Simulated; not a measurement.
Reactions of GeH$_{6}$SSi, SMILES `S[SiH2][GeH3]`.

Gas-phase electronic energies from the program, PBE0-D4/def2-TZVP geometries. CCSD(T)/CBS adds triple-zeta CCSD(T) − MP2 to the extrapolated MP2 energy (def2 sets, frozen cores). This one scheme is used for every species. DFT in def2-TZVPP. B3LYP here is the variant with VWN-RPA as its local correlation; programs differ in this. For Ge outer-core shells are correlated without core-valence functions, which leaves a few kJ/mol of doubt a bond. Scalar relativity is left out up to krypton. One conformer a species, not always the lowest.

```csv
reaction,CCSD(T)/CBS(def2) (kJ/mol)
`S[SiH2][GeH3]` + `OC(O)O` → `OC(O)[O][GeH3]` + `[SiH3]S`,-8
`S[SiH2][GeH3]` + `CO[SiH2][SiH3]` → `CO[SiH2][GeH3]` + `[SiH3][SiH2]S`,1
`S[SiH2][GeH3]` + CH₃OH → `OC[SiH2]S` + GeH₄,?
`S[SiH2][GeH3]` + `[SiH3]S` → `[SiH3]S[SiH2]S` + GeH₄,-52
`S[SiH2][GeH3]` + `F[SiH]1NCO1` → `F[SiH](S)[GeH3]` + `C1N[SiH2]O1`,37
`S[SiH2][GeH3]` → GeH₄ + `[SiH]S`,179
`S[SiH2][GeH3]` + `[NH2][AlH2]` → `[AlH2][NH][SiH2][GeH3]` + H₂S,?
`S[SiH2][GeH3]` + `BNC` → `BN(C)[SiH2]S` + GeH₄,-22
`S[SiH2][GeH3]` + `OCBCl` → `ClBC[O][GeH3]` + `[SiH3]S`,?
`S[SiH2][GeH3]` + HCl → `Cl[SiH2][GeH3]` + H₂S,-35
```

Question: Fill in the missing values. (Best estimate.)

Answer: The calculation gave: `S[SiH2][GeH3]` + CH₃OH → `OC[SiH2]S` + GeH₄: +28.0 kJ/mol; `S[SiH2][GeH3]` + `[NH2][AlH2]` → `[AlH2][NH][SiH2][GeH3]` + H₂S: +5.8 kJ/mol; `S[SiH2][GeH3]` + `OCBCl` → `ClBC[O][GeH3]` + `[SiH3]S`: +5.7 kJ/mol.

Largest T1 diagnostic: 0.016, for `[SiH]S`.

Wall times of runs on species here (2 to 13 atoms): PBE0-D4/def2-TZVPP single point (24 runs), 0.2 to 8.5 s each; PBE0-D4/def2-TZVP relaxation (24 runs), 0.6 to 76 s each; CCSD(T)/def2-TZVPP single point (24 runs), 0.25 s to 6.8 min each; PBE0-D4/def2-TZVP vibrational analysis (19 runs), 1.5 s to 4.8 min each. They ran on 2 to 4 threads of various Arm Neoverse and Intel Xeon processors (where recorded). Some hosts were shared, so the times are rough. The program was a development build.
